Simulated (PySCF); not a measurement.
Substituent chemical shifts

Parent skeleton `[CH3:1][SiH2:2][SiH2:3][F:4]`; one hydrogen on atom 3 is replaced by X. Hydrogens on one atom are averaged.

- σ from GIAO-PBE0/pcSseg-1
- structure optimised with GFN2-xTB
- run in PySCF 2.14
- non-relativistic Hamiltonian, in vacuum, equivalent nuclei averaged, one conformer

δ = σ(ref) − σ, references computed at the same level: ¹³C and ²⁹Si and ¹H vs TMS; CFCl3 for ¹⁹F.

Parent (X = H): C1 -12.0, Si2 -82.2, Si3 10.8, F4 -262.7, H(C1) 0.04, H(Si2) 4.09, H(Si3) 5.68 ppm. Effects are Δδ = δ(X) − δ(H), positive for deshielding.

Q: Order these by the shift of H(Si3), most shielded first.
A. X = C2H5
B. X = CHO
C. X = 2-furyl
D. X = CF=CF2

A: B (-0.34 ppm), A (-0.05 ppm), D (+0.28 ppm), C (+0.42 ppm).

Q: Order these by the shift of F4, most shielded first.
A. X = CF=CF2
B. X = C2H5
C. X = SH
D. X = OC2H5
E. X = CHO
F. X = 2-furyl

A: E (+20.6 ppm), B (+30.4 ppm), F (+32.4 ppm), A (+39.7 ppm), C (+63.7 ppm), D (+90.5 ppm).

Q: Order these by the shift of H(Si2), most shielded first.
A. X = 2-furyl
B. X = OC2H5
C. X = C2H5

A: B (-0.36 ppm), C (-0.22 ppm), A (+0.00 ppm).

Unscaled 19F shifts against computed CFCl3 carry errors that often reach 10 to 50 ppm.

Run times: 10 timed runs behind this (PBE0/pcSseg-1 NMR shielding; inputs of 11 to 20 atoms) took 10 s to 1.9 min of wall time each (median 45 s), on one thread of Arm Neoverse N1 or Arm Neoverse V2. The hosts were shared with other jobs, which can slow a run.
